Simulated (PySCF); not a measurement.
BrCs, triplet, at the geometry of the source list (a higher spin typed on purpose: for a closed-shell molecule this is an excited state) (core potentials on Cs).

PySCF was given this input:
```python
from pyscf import gto, scf

mol = gto.Mole()
mol.atom = '''
    Cs   -1.02520000   -0.71830000   -0.87230000
    Br    1.02520000    0.71830000    0.87230000
'''
mol.basis = 'def2-svpd'
mol.ecp = {'Cs': 'def2-svpd'}
mol.spin = 2
mol.verbose = 4
mol.build()

mf = scf.UHF(mol)
mf = mf.density_fit(auxbasis='def2-universal-jkfit')
mf.kernel()
```

**Question.** What does this run give for the total energy, <S^2>, number of basis functions?

**Answer.** 
- total energy: -2591.9115 Eh
- <S^2>: 2.007
- number of basis functions: 68

These values belong to the state on which the SCF converged, which isn't shown to be the lowest.
